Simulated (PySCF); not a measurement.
Isomers of C4H5FO3Si.

All values: PBE0/pcSseg-1 (PySCF) at GFN2-xTB geometries, gas phase, one conformer each.

Question: Rank by the lowest IAO charge on any atom, highest value first.
A. `[O:1]=[CH:2]/[CH:3]=[C:4](/[F:5])[SiH2:6][O:7][CH:8]=[O:9]` with O1–C2–C3–C4 -5°, C3–C4–Si6–O7 -65°, C4–Si6–O7–C8 10°, Si6–O7–C8–O9 -8°
B. `[O:1]=[CH:2][O:3][C@@H:4]1[CH:5]=[C:6]([F:7])[SiH2:8][O:9]1` with O1–C2–O3–C4 4°, C2–O3–C4–C5 -143°
C. `[O:1]=[C:2]1[O:3][CH2:4][O:5][CH:6]=[C:7]1[SiH2:8][F:9]` with C6–C7–Si8–F9 12°, O1–C2–O3–C4 168°, C2–O3–C4–O5 47°, O3–C4–O5–C6 -46°, C4–O5–C6–C7 17°
D. `[OH:1][SiH:2]([OH:3])[c:4]1[o:5][cH:6][cH:7][c:8]1[F:9]` with H–O1–Si2–O3 -41°, O1–Si2–O3–H 166°, O1–Si2–C4–O5 38°

Answer: C (-0.550 e), A (-0.567 e), B (-0.638 e), D (-0.800 e).

Question: Rank by LUMO energy, highest first.
A. `[O:1]=[C:2]1[O:3][CH2:4][O:5][CH:6]=[C:7]1[SiH2:8][F:9]` with C6–C7–Si8–F9 12°, O1–C2–O3–C4 168°, C2–O3–C4–O5 47°, O3–C4–O5–C6 -46°, C4–O5–C6–C7 17°
B. `[OH:1][SiH:2]([OH:3])[c:4]1[o:5][cH:6][cH:7][c:8]1[F:9]` with H–O1–Si2–O3 -41°, O1–Si2–O3–H 166°, O1–Si2–C4–O5 38°
C. `[O:1]=[CH:2][O:3][C@@H:4]1[CH:5]=[C:6]([F:7])[SiH2:8][O:9]1` with O1–C2–O3–C4 4°, C2–O3–C4–C5 -143°
D. `[O:1]=[CH:2]/[CH:3]=[C:4](/[F:5])[SiH2:6][O:7][CH:8]=[O:9]` with O1–C2–C3–C4 -5°, C3–C4–Si6–O7 -65°, C4–Si6–O7–C8 10°, Si6–O7–C8–O9 -8°
E. `[O:1]=[CH:2][C:3]1=[C:4]([O:5][SiH2:6][OH:7])[C@@H:8]1[F:9]` with O1–C2–C3–C4 -9°, C3–C4–O5–Si6 2°, C4–O5–Si6–O7 11°, O5–Si6–O7–H -24°

Answer: B (-0.41 eV), C (-0.62 eV), A (-1.70 eV), E (-2.41 eV), D (-2.54 eV).

Question: Rank by dipole moment, lowest first.
A. `[O:1]=[C:2]1[O:3][CH2:4][O:5][CH:6]=[C:7]1[SiH2:8][F:9]` with C6–C7–Si8–F9 12°, O1–C2–O3–C4 168°, C2–O3–C4–O5 47°, O3–C4–O5–C6 -46°, C4–O5–C6–C7 17°
B. `[OH:1][SiH:2]([OH:3])[c:4]1[o:5][cH:6][cH:7][c:8]1[F:9]` with H–O1–Si2–O3 -41°, O1–Si2–O3–H 166°, O1–Si2–C4–O5 38°
C. `[O:1]=[CH:2][C:3]1=[C:4]([O:5][SiH2:6][OH:7])[C@@H:8]1[F:9]` with O1–C2–C3–C4 -9°, C3–C4–O5–Si6 2°, C4–O5–Si6–O7 11°, O5–Si6–O7–H -24°
D. `[O:1]=[CH:2][O:3][C@@H:4]1[CH:5]=[C:6]([F:7])[SiH2:8][O:9]1` with O1–C2–O3–C4 4°, C2–O3–C4–C5 -143°

Answer: C (1.29 D), D (1.84 D), B (2.34 D), A (3.09 D).

All values together:

| SMILES | μ (D) | HOMO (eV) | LUMO (eV) | lowest IAO charge (e) | highest IAO charge (e) | lowest Hirshfeld charge (e) | highest Hirshfeld charge (e) |
| --- | --- | --- | --- | --- | --- | --- | --- |
| O[SiH](O)c1occc1F | 2.34 | -6.99 | -0.41 | -0.800 (O) | +1.357 (Si) | -0.311 (O) | +0.454 (Si) |
| O=CO[C@@H]1C=C(F)[SiH2]O1 | 1.84 | -7.95 | -0.62 | -0.638 (O) | +0.999 (Si) | -0.245 (O) | +0.423 (Si) |
| O=C/C=C(/F)[SiH2]OC=O | 1.31 | -8.07 | -2.54 | -0.567 (O) | +0.974 (Si) | -0.257 (O) | +0.387 (Si) |
| O=CC1=C(O[SiH2]O)[C@@H]1F | 1.29 | -8.03 | -2.41 | -0.806 (O) | +1.223 (Si) | -0.316 (O) | +0.486 (Si) |
| O=C1OCOC=C1[SiH2]F | 3.09 | -8.02 | -1.70 | -0.550 (F) | +1.119 (Si) | -0.249 (O) | +0.424 (Si) |

Conformers: `[OH:1][SiH:2]([OH:3])[c:4]1[o:5][cH:6][cH:7][c:8]1[F:9]` with H–O1–Si2–O3 -41°, O1–Si2–O3–H 166°, O1–Si2–C4–O5 38°; `[O:1]=[CH:2][O:3][C@@H:4]1[CH:5]=[C:6]([F:7])[SiH2:8][O:9]1` with O1–C2–O3–C4 4°, C2–O3–C4–C5 -143°; `[O:1]=[CH:2]/[CH:3]=[C:4](/[F:5])[SiH2:6][O:7][CH:8]=[O:9]` with O1–C2–C3–C4 -5°, C3–C4–Si6–O7 -65°, C4–Si6–O7–C8 10°, Si6–O7–C8–O9 -8°; `[O:1]=[CH:2][C:3]1=[C:4]([O:5][SiH2:6][OH:7])[C@@H:8]1[F:9]` with O1–C2–C3–C4 -9°, C3–C4–O5–Si6 2°, C4–O5–Si6–O7 11°, O5–Si6–O7–H -24°; `[O:1]=[C:2]1[O:3][CH2:4][O:5][CH:6]=[C:7]1[SiH2:8][F:9]` with C6–C7–Si8–F9 12°, O1–C2–O3–C4 168°, C2–O3–C4–O5 47°, O3–C4–O5–C6 -46°, C4–O5–C6–C7 17°.

Time and hardware: 5 timed runs behind this (PBE0/pcSseg-1 NMR shielding; inputs of 14 atoms) needed 26 to 53 s of wall time each (median 48 s), on one thread of Arm Neoverse N1 or Arm Neoverse V1. The hosts were shared with other jobs, which can slow a run.
